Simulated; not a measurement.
**Nudged elastic band run: ClH3Sn**

Input file:

```yaml
crystal:
  periodic: [false, false, false]
  atoms:
    - { symbol: Sn, position_ang: [0.325113, 0.0, 0.072252] }
    - { symbol: Cl, position_ang: [0.72448, 0.0, 2.394558] }
    - { symbol: H, position_ang: [1.872145, 0.0, -0.665441] }
    - { symbol: H, position_ang: [-0.56457, 1.426532, -0.266485] }
    - { symbol: H, position_ang: [-0.56457, -1.426532, -0.266485] }
basis:
  gaussian: { orbitals: def2-TZVP }
hamiltonian:
  xc: pbe
neb:
  order_check: false
  images: 9
  f_tol: 0.03
  max_iterations: 60
  final_atoms:
    - { symbol: Sn, position_ang: [-0.19386706, 0.0, -0.94086961] }
    - { symbol: Cl, position_ang: [1.50084287, 0.0, 1.4468033] }
    - { symbol: H, position_ang: [2.65029211, 0.0, 0.85412573] }
    - { symbol: H, position_ang: [-1.08233496, 1.269979, -0.04583021] }
    - { symbol: H, position_ang: [-1.08233496, -1.269979, -0.04583021] }
  initial_path:
    images:
      - { positions_ang: [[0.325113, 0.0, 0.072252], [0.72448, 0.0, 2.394558], [1.872145, 0.0, -0.665441], [-0.56457, 1.426532, -0.266485], [-0.56457, -1.426532, -0.266485]] }
      - { positions_ang: [[0.26024716, 0.0, 0.05758063], [0.88146833, 0.0, 2.34137814], [1.88096457, 0.0, -0.47097182], [-0.61504103, 1.4251856, -0.32979398], [-0.61504103, -1.4251856, -0.32979398]] }
      - { positions_ang: [[0.19538132, 0.0, 0.04290926], [1.03845665, 0.0, 2.28819829], [1.88978413, 0.0, -0.27650264], [-0.66551205, 1.4238392, -0.39310295], [-0.66551205, -1.4238392, -0.39310295]] }
      - { positions_ang: [[0.13051547, 0.0, 0.02823788], [1.19544498, 0.0, 2.23501843], [1.8986037, 0.0, -0.08203346], [-0.71598308, 1.4224928, -0.45641193], [-0.71598308, -1.4224928, -0.45641193]] }
      - { positions_ang: [[0.06564963, 0.0, 0.01356651], [1.35243331, 0.0, 2.18183858], [1.90742327, 0.0, 0.11243573], [-0.7664541, 1.4211464, -0.51972091], [-0.7664541, -1.4211464, -0.51972091]] }
      - { positions_ang: [[0.00078379, 0.0, -0.00110486], [1.50942163, 0.0, 2.12865872], [1.91624284, 0.0, 0.30690491], [-0.81692513, 1.4198, -0.58302988], [-0.81692513, -1.4198, -0.58302988]] }
      - { positions_ang: [[-0.03814638, 0.0, -0.18905781], [1.50770588, 0.0, 1.99228764], [2.06305269, 0.0, 0.41634907], [-0.8700071, 1.3898358, -0.47558995], [-0.8700071, -1.3898358, -0.47558995]] }
      - { positions_ang: [[-0.07707655, 0.0, -0.37701076], [1.50599013, 0.0, 1.85591655], [2.20986254, 0.0, 0.52579324], [-0.92308906, 1.3598716, -0.36815001], [-0.92308906, -1.3598716, -0.36815001]] }
      - { positions_ang: [[-0.11600672, 0.0, -0.56496371], [1.50427438, 0.0, 1.71954547], [2.3566724, 0.0, 0.6352374], [-0.97617103, 1.3299074, -0.26071008], [-0.97617103, -1.3299074, -0.26071008]] }
      - { positions_ang: [[-0.15493689, 0.0, -0.75291666], [1.50255862, 0.0, 1.58317438], [2.50348225, 0.0, 0.74468156], [-1.02925299, 1.2999432, -0.15327014], [-1.02925299, -1.2999432, -0.15327014]] }
      - { positions_ang: [[-0.19386706, 0.0, -0.94086961], [1.50084287, 0.0, 1.4468033], [2.65029211, 0.0, 0.85412573], [-1.08233496, 1.269979, -0.04583021], [-1.08233496, -1.269979, -0.04583021]] }
```

Launched with:

```bash
$ dft run input.yaml --threads 2 --pin off --max-ram 3072MiB --backend cpu --events-out ev --progress --plain --runs-dir out
```

Output, in part (warnings, iteration lines, the closing report on the highest movable image, with atoms numbered from 0):

```
NEB end point (image 0): max|allowed force component| = 1.391e-2 eV/Å (the criterion of neb.relax_end_points is 1.000e-2)
NEB end point (image 10): max|allowed force component| = 1.868e-2 eV/Å (the criterion of neb.relax_end_points is 1.000e-2)
NEB iter   1: max|band force component| = 4.121e0 eV/Å  barrier→ = 2.7186 eV  barrier← = 1.3700 eV  Δτ_max = 0.1931 Å  (300 SCF iters)
NEB iter   2: max|band force component| = 1.494e0 eV/Å  barrier→ = 2.0618 eV  barrier← = 0.7132 eV  Δτ_max = 0.2000 Å  (296 SCF iters)
NEB iter   3: max|band force component| = 9.579e-1 eV/Å  barrier→ = 1.7563 eV  barrier← = 0.4077 eV  Δτ_max = 0.1931 Å  (275 SCF iters)
NEB iter   4: max|band force component| = 6.083e0 eV/Å  barrier→ = 1.9644 eV  barrier← = 0.6158 eV  Δτ_max = 0.1001 Å  (287 SCF iters)
NEB iter   5: max|band force component| = 4.067e-1 eV/Å  barrier→ = 1.7495 eV  barrier← = 0.4010 eV  CI = image 5  Δτ_max = 0.0988 Å  (261 SCF iters)
NEB iter   6: max|band force component| = 2.459e-1 eV/Å  barrier→ = 1.7325 eV  barrier← = 0.3839 eV  CI = image 5  Δτ_max = 0.1046 Å  (260 SCF iters)
NEB iter   7: max|band force component| = 1.483e-1 eV/Å  barrier→ = 1.7291 eV  barrier← = 0.3805 eV  CI = image 5  Δτ_max = 0.0218 Å  (253 SCF iters)
NEB iter   8: max|band force component| = 3.201e-2 eV/Å  barrier→ = 1.7287 eV  barrier← = 0.3802 eV  CI = image 5  Δτ_max = 0.0107 Å  (256 SCF iters)
NEB iter   9: max|band force component| = 2.319e-2 eV/Å  barrier→ = 1.7287 eV  barrier← = 0.3801 eV  CI = image 5  Δτ_max = 0.0000 Å  (466 SCF iters)
Total energy: -18396.83707228 eV, -676.0712925823 hartree
Atom 0 at     0.253809    -0.000000    -0.463160 Å, force    -0.000769    -0.000000    -0.000252 eV/Å
Atom 1 at     1.316171     0.000000     2.012579 Å, force     0.000002     0.000000     0.000403 eV/Å
Atom 2 at     1.854547     0.000000     0.414049 Å, force     0.000272     0.000000    -0.000108 eV/Å
Atom 3 at    -0.815964     1.369090    -0.347534 Å, force     0.000247    -0.000411    -0.000022 eV/Å
Atom 4 at    -0.815964    -1.369090    -0.347534 Å, force     0.000247     0.000411    -0.000022 eV/Å
Dipole moment:    -0.082198    -0.000000    -0.478054 e Å
```

The run converged. A vibrational analysis at the climbing image gives one clearly imaginary mode, 807i cm⁻¹: a first-order saddle point. The orbitals stay closed-shell, which can raise the energy where a bond breaks towards radicals; this wasn't checked here.

Final band (atoms are numbered from 1 in the order of the input):

```tsv
image	path coordinate (Å)	energy (eV)	Sn1–Cl2 (Å)	Sn1–H3 (Å)	Cl2–H3 (Å)
0	0.00	0.00	2.36	1.71	3.27
1	0.30	0.09	2.36	1.70	2.99
2	0.60	0.37	2.38	1.69	2.66
3	0.90	0.90	2.45	1.69	2.32
4	1.20	1.48	2.57	1.72	2.00
5	1.51	1.73	2.69	1.83	1.69
6	1.79	1.58	2.83	2.05	1.42
7	2.08	1.47	2.98	2.38	1.33
8	2.36	1.42	2.98	2.72	1.30
9	2.65	1.37	2.94	3.04	1.29
10	2.93	1.35	2.93	3.36	1.29
```

Run time: 110 s on 2 threads of Arm Neoverse V1 (shared host), peak memory 0.16 GiB.
